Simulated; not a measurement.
A structure relaxed at r2SCAN-D4/def2-SVP, charge 0, quintet:

Cartesian coordinates in Å:
```
Mn -0.883 1.407 0.221
Br -0.229 3.387 -0.925
O -1.319 -0.461 1.027
C -1.515 -1.600 0.145
C -2.197 -2.635 1.019
C -3.115 -1.752 1.863
C -2.231 -0.558 2.174
H -0.529 -1.893 -0.244
H -2.160 -1.281 -0.690
H -2.734 -3.388 0.422
H -1.460 -3.157 1.653
H -3.980 -1.424 1.264
H -3.485 -2.242 2.776
H -2.772 0.393 2.258
H -1.603 -0.700 3.069
Br -3.279 1.472 -0.455
O 1.308 0.728 0.707
C 1.515 -0.320 1.677
C 2.947 -0.143 2.154
C 3.075 1.380 2.136
C 2.334 1.745 0.860
H 1.318 -1.288 1.187
H 0.796 -0.180 2.503
H 3.115 -0.590 3.145
H 3.656 -0.602 1.443
H 2.550 1.814 3.003
H 4.115 1.739 2.138
H 1.843 2.727 0.899
H 2.990 1.703 -0.030
Br -0.710 2.435 2.462
O -0.318 0.317 -1.677
C 1.060 0.069 -2.042
C 1.015 -0.289 -3.517
C -0.092 0.639 -4.011
C -1.106 0.557 -2.882
H 1.452 -0.723 -1.387
H 1.641 0.992 -1.868
H 1.985 -0.130 -4.014
H 0.728 -1.346 -3.652
H 0.288 1.671 -4.099
H -0.521 0.345 -4.980
H -1.690 1.476 -2.733
H -1.805 -0.290 -2.999
```

Task: Give its formula, name or SMILES.

Result: fac-MnBr3(THF)3 (C₁₂H₂₄Br₃MnO₃).

Task: Summarise the bond lengths by kind (pairs closer than 1.2 times the sum of covalent radii, bridged metal pairs left out).

Result: 9 × C–C 1.52 to 1.53 Å; 6 × C–O 1.44 to 1.47 Å; 3 × Mn–O 2.08 to 2.34 Å; 3 × Br–Mn 2.38 to 2.49 Å; 24 × C–H 1.10 to 1.11 Å. The metal has 6 neighbours: Br 2.38 Å, O 2.08 Å, Br 2.49 Å, O 2.34 Å, Br 2.47 Å, O 2.26 Å.

Single mean-field runs in def2-SVP are fitted with def2-universal-jkfit. The charge 0 quintet is spin-contaminated (final ⟨S²⟩ up to 6.19, 6.00 for a pure state).

Run time: the r2SCAN-D4/def2-SVP relaxation behind this (43 atoms in its input) took 94 s of wall time on one NVIDIA H100 GPU, with 2 threads of AMD EPYC 7R13. The command was `dft run in.yaml --threads 2 --pin off --events-out ev --progress --plain --max-ram 22528MiB --backend cuda --devices 0, --max-vram 18GiB`. The host and GPU were shared, so the time is rough. The program was a development build.
